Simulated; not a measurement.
An input meant for Ti(C5H4Me)Br3 (C6H7Br3Ti) (charge 0, singlet; with a point charge).

```yaml
crystal:
  periodic: [true, true, true]
  atoms:
    - {symbol: Ti, position_ang: [-0.314974, -0.442414, -1.367011]}
    - {symbol: C, position_ang: [0.367263, 0.510038, 0.680386]}
    - {symbol: C, position_ang: [1.242578, 1.720012, 0.693439]}
    - {symbol: C, position_ang: [-1.059447, 0.494563, 0.664629]}
    - {symbol: C, position_ang: [-1.496839, -0.852204, 0.619429]}
    - {symbol: C, position_ang: [-0.344114, -1.686828, 0.623634]}
    - {symbol: C, position_ang: [0.797939, -0.850272, 0.669729]}
    - {symbol: H, position_ang: [2.214793, 1.511714, 0.224024]}
    - {symbol: H, position_ang: [1.431009, 2.043808, 1.731501]}
    - {symbol: H, position_ang: [0.771137, 2.558391, 0.159810]}
    - {symbol: H, position_ang: [-1.698991, 1.376427, 0.642009]}
    - {symbol: H, position_ang: [-2.530281, -1.191130, 0.544031]}
    - {symbol: H, position_ang: [-0.342815, -2.774545, 0.551155]}
    - {symbol: H, position_ang: [1.835791, -1.181454, 0.649630]}
    - {symbol: Br, position_ang: [1.857727, -0.621428, -2.324354]}
    - {symbol: Br, position_ang: [-1.172482, 1.554672, -2.340117]}
    - {symbol: Br, position_ang: [-1.558303, -2.169358, -2.421915]}
basis:
  gaussian: {orbitals: ANO-RCC-VTZP, fitting: {mean_field: def2-universal-jkfit}, final_grid: {core_spheres: 5, valence_spheres: 4, degree: 11}, point_charges: [{charge: -1.00, position_ang: [6.295, -0.041, -0.375]}]}
hamiltonian: {xc: {name: r2SCAN}, dispersion: d3bj}
scf: {lower_state_search: full}
output: {forces: true}
```

```sh
$ dft run in.yaml --threads 2 --pin off --events-out ev --progress --plain --max-ram 32768MiB --backend cuda --devices 0, --max-vram 18GiB
```

It prints (some lines left out):

```
Error: YAML parse error: error: line 2 column 3: crystal: missing field `lattice` (a structure is typed as `lattice` and `atoms`, a molecule's as `atoms` in Å alone, or read from a run's directory, `checkpoint`)
 --> <input>:2:3
1 | crystal:
2 |   periodic: [true, true, true]
3 |   atoms:
4 |     - {symbol: Ti, position_ang: [-0.314974, -0.442414, -1.367011]}
```

(1) What is wrong with this run?

Answers

(1) The species is marked periodic without a cell. The input was rejected before any iteration.

The run behind this (17 atoms in its input) lasted 0.05 s of wall time on one NVIDIA H100 GPU, with 2 threads of AMD EPYC 7R13. The host and GPU were shared, so the time is rough. The program was a development build.
